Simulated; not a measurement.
Species: the nickel ion Ni24+. Configuration: [He] 2s2 (the NIST ground configuration).

Calculated with a radial shooting solver on a logarithmic mesh with Libxc functionals: Dirac Kohn-Sham, BLYP, spin-unpolarised, spherical densities, point nucleus.

Energy parts (hartree):
total: -947.21407
kinetic: 968.06937
electron-nucleus: -1958.20264
Hartree: 65.78102
exchange-correlation: -22.86181

Orbitals (lengths in bohr, moments of r in powers of bohr; <r^-3> diverges for s and p1/2; r(90%) holds 90 % of the orbital's charge):
orbital  occ.  eigenvalue (hartree)  r(90%)      <r>  <r^-3>     <r^2>
1s1/2       2             -361.0917  0.0959  0.05374       -  0.003876
2s1/2       2             -82.73816   0.341   0.2232       -   0.05831

The highest occupied level is 2s1/2 at -2251.4 eV. The density falls to 0.001 e/bohr^3 at r = 0.70 bohr. Summed over all electrons, <r^2> = 0.1244 bohr^2, which gives a Langevin (diamagnetic) susceptibility term of -0.0985 x 10^-6 cm^3/mol. For comparison, the ionisation energy in NIST's Atomic Spectra Database is 2296 eV (semi-empirical). In exact Kohn-Sham theory the highest level is minus the ionisation energy, but local and semilocal functionals leave it too shallow, through self-interaction and a potential that decays too fast; potentials with the right tail come closer.

Run on one thread of a shared host, so times are rough (Arm Neoverse V2): 0.02 s of CPU time, 0.02 s wall, 13 iterations on 2476 mesh points.
